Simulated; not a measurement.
Reactions of `[SiH3][O][Ga]([Cl])[Cl]`.

Gas-phase electronic energies from the program, PBE0-D4/def2-TZVP geometries. CBS: MP2 limit from def2 TZ/QZ plus the TZ coupled-cluster correction, frozen cores. This one scheme is used for every species, atoms too. Functionals use def2-TZVPP. Open shells (•) are unrestricted, without spin–orbit coupling. Spin–orbit coupling would lower the free atoms: a little for Cl, O, Si; clearly for Ga. def2 core potentials past Kr. For Cd, Ga outer-core shells are correlated without core-valence functions, so the limit isn't a true one: a few kJ/mol of doubt a bond, and 10 to 20 or more in all where bonds break to atoms. Scalar relativity is left out up to krypton. One conformer a species, not always the lowest.

```csv
reaction,CCSD(T)/CBS(def2) (kJ/mol)
`[SiH3][O][Ga]([Cl])[Cl]` → `[OH][Ga]([Cl])[Cl]` + `[SiH2]`,333
`[SiH3][O][Ga]([Cl])[Cl]` → 2 Cl• + Ga• + 3 H• + O• + Si•,?
`[SiH3][O][Ga]([Cl])[Cl]` + `N=C=O` → `O=C=[N][Ga]([Cl])[Cl]` + `O[SiH3]`,-5
`[SiH3][O][Ga]([Cl])[Cl]` + CH₃NH₂ → `C[NH][Ga]([Cl])[Cl]` + `O[SiH3]`,17
`[SiH3][O][Ga]([Cl])[Cl]` + NH₃ → `[NH2][Ga]([Cl])[O][SiH3]` + HCl,63
`[SiH3][O][Ga]([Cl])[Cl]` + `[OH][Cd][O][SiH3]` → `[SiH3][O][Cd][O][SiH3]` + `[OH][Ga]([Cl])[Cl]`,-7
`[SiH3][O][Ga]([Cl])[Cl]` + CH₃SH → `C[S][Ga]([Cl])[Cl]` + `O[SiH3]`,-25
`[SiH3][O][Ga]([Cl])[Cl]` + `CCC` → `C[CH](C)[Ga]([Cl])[O][SiH3]` + HCl,?
`[SiH3][O][Ga]([Cl])[Cl]` + `[SiH3]P` → `[SiH3]P[SiH3]` + `[OH][Ga]([Cl])[Cl]`,?
```

Q: Fill in the missing values. (Best estimate.)

A: Computed: `[SiH3][O][Ga]([Cl])[Cl]` → 2 Cl• + Ga• + 3 H• + O• + Si•: +2560.3 kJ/mol; `[SiH3][O][Ga]([Cl])[Cl]` + `CCC` → `C[CH](C)[Ga]([Cl])[O][SiH3]` + HCl: +107.5 kJ/mol; `[SiH3][O][Ga]([Cl])[Cl]` + `[SiH3]P` → `[SiH3]P[SiH3]` + `[OH][Ga]([Cl])[Cl]`: +68.7 kJ/mol.

Largest T1 diagnostic: 0.018, for `N=C=O`.

Wall-clock times of runs on species here (2 to 17 atoms): PBE0-D4/def2-TZVPP single point (19 runs), 0.2 to 10 s each on 2 to 4 threads, plus one NVIDIA H100 GPU for 2 of the runs; PBE0-D4/def2-TZVP vibrational analysis (18 runs), 0.9 s to 3 min each on 2 to 4 threads, plus one NVIDIA H100 GPU for 2 of the runs. They ran on various AMD EPYC, Arm Neoverse and Intel Xeon processors (where recorded). Some hosts and some GPUs were shared, and the program was a development build.
